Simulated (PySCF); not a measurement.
GeHF, SMILES [F][GeH] (connectivity only; charge and spin as stated), neutral, multiplicity 1. Heavy atoms are numbered as in [GeH:1][F:3]. Hydrogens are named by the atom that carries them.

Coordinates come from a ωB97X-D3(BJ)/def2-TZVP optimisation.

Computed with PySCF with r2SCAN/def2-TZVPD.

Mulliken values depend strongly on the basis, most of all with diffuse functions as here. ESP charges are fitted to the potential on shells at 1.4 to 2.0 van der Waals radii. Atomic charges (e), one atom of each kind:

```
atom         IAO  ESP fit  meta-Löwdin  Mulliken
---------  -----  -------  -----------  --------
Ge1 (GeH)   0.64     0.29         0.59      0.37
H on Ge1   -0.13    -0.05        -0.11     -0.04
F3         -0.50    -0.23        -0.48     -0.33
```
